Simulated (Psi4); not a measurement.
hydrogen cyanide (CHN), singlet, at a GFN2-xTB geometry.

Input for Psi4:
```
memory 2 GB

molecule mol {
0 1
  C    -0.000000   -0.000000   -0.493219
  N     0.000000    0.000000    0.644429
  H    -0.000000   -0.000000   -1.551687
}

set basis 6-31g*
set reference rks

energy('b3lyp')
print_variables()
```

Task: What is the computed number of basis functions (B3LYP/6-31G* run with Psi4)?

Result: 32

Task: Estimate the nuclear repulsion energy that B3LYP/6-31G* returns for this input.

Result: 24.2227 Eh

Task: Estimate the total energy that B3LYP/6-31G* returns for this input.

Result: -93.4216 Eh
